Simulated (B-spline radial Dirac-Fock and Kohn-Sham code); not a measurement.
# X-ray scattering factor of Ni

System: the free nickel atom, 1s2 2s2 2p6 3s2 3p6 3d9 4s1 (an excited configuration).

The computed values come from an atomic code on a B-spline grid: Dirac-Fock densities. f₀ is the Fourier transform of the spherical electron density, S the Waller-Hartree incoherent function, and s = sin θ/λ. The electron scattering factor follows from the Mott-Bethe formula f_e = 0.023934 Å⁻¹·(Z − f₀)/s².

```csv
s (Å⁻¹),f₀,S,f_e (Å)
0,28.000,0.000,–
0.07,26.935,1.436,5.200
0.08,26.651,1.760,5.044
0.1,26.029,2.415,4.718
0.13,25.008,3.380,4.237
0.16,23.933,4.322,3.802
0.2,22.466,5.548,3.311
0.25,20.631,7.009,2.822
0.32,18.154,8.877,2.301
0.4,15.589,10.778,1.857
0.49,13.155,12.679,1.480
0.62,10.523,15.038,1.088
0.77,8.568,17.200,0.784
0.96,7.152,19.182,0.541
1.2,6.119,20.892,0.364
1.49,5.162,22.366,0.246
1.86,4.030,23.757,0.166
2.32,2.881,24.938,0.112
2.9,1.980,25.829,0.074
3.62,1.452,26.458,0.048
4.52,1.168,26.949,0.031
5.63,0.955,27.354,0.020
7.03,0.728,27.664,0.013
```

f₀ starts at the number of electrons, 28, and has fallen to half at s ≈ 0.46 Å⁻¹. The sum of ⟨r²⟩ over the electrons is 33.04 bohr². It fixes the forward electron scattering factor, f_e(0) = (a₀/3)Σ⟨r²⟩ = 5.828 Å.
